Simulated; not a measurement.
Exchange energies: the exact (Fock) value of the Kohn-Sham orbitals and density-functional approximations, as 100 (|E| - |E exact|)/|E exact|, negative where the magnitude is too small. Species: Kr3+ [Ar] 3d10 4s2 4p3; Be2+ [He]; Xe3+ [Kr] 4d10 5s2 5p3; Rf3+ [Rn] 5f14 7s1. Method: non-relativistic Kohn-Sham, exchange-only LDA, spin-polarised, spherical densities, point nucleus; computed with a radial shooting solver on a logarithmic mesh with Libxc functionals. Every spin shell is full or empty, so the densities are truly spherical. Functionals are evaluated on that one density, not self-consistently.

exact (hartree): Kr3+ -92.6390; Be2+ -2.24076; Xe3+ -178.013; Rf3+ -527.100
LDA: Kr3+ -5.53; Be2+ -14.00; Xe3+ -4.72; Rf3+ -3.35
PW91: Kr3+ +0.05; Be2+ -1.28; Xe3+ -0.01; Rf3+ +0.06
OPTX: Kr3+ +0.93; Be2+ -0.25; Xe3+ +1.31; Rf3+ +2.23
SOGGA: Kr3+ -2.51; Be2+ -6.17; Xe3+ -2.22; Rf3+ -1.59
G96: Kr3+ +0.37; Be2+ -0.02; Xe3+ +0.36; Rf3+ +0.50
TPSS: Kr3+ -0.07; Be2+ +0.24; Xe3+ -0.32; Rf3+ -0.47
revTPSS: Kr3+ -0.78; Be2+ +0.21; Xe3+ -0.93; Rf3+ -0.86
r2SCAN: Kr3+ 0.00; Be2+ +0.26; Xe3+ -0.13; Rf3+ -0.22
TASK: Kr3+ -2.40; Be2+ +0.26; Xe3+ -2.19; Rf3+ -1.62

Cost: 4 timed runs behind this needed 0.11 to 0.55 s of wall time each, on one thread (processor not recorded).
